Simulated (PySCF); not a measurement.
## Zero-point energy and free energy from harmonic frequencies

System: ketenyl anion HCCO⁻ (C2HO, charge -1), linear, singlet, at the geometry optimised at the base level. Level: HF/3-21G, frequencies in PySCF. Sums are taken with unrounded values, so a last digit can differ.

Electronic energy -150.253040 Eh; harmonic frequencies (cm⁻¹, unscaled): 582, 582, 720, 720, 1292, 2343, 3703. At 298.15 K and 1 atm the ideal-gas enthalpy is -150.226525 Eh and the entropy 53.26 cal/(mol K).

Question: Work out the zero-point energy, the thermal part of the enthalpy and the Gibbs energy.

Answer: The frequencies add up to 9941 cm⁻¹; half of that over 219474.6 cm⁻¹/Eh is 0.02265 Eh = 14.21 kcal/mol (the program: 14.21). H - E - ZPE = 2.43 kcal/mol comes from translation, rotation, pV and thermally filled vibrations (RT = 0.592 kcal/mol). TS = 298.15 × 53.26/1000 = 15.88 kcal/mol = 0.02531 Eh, so G = H - TS = -150.25183 Eh.
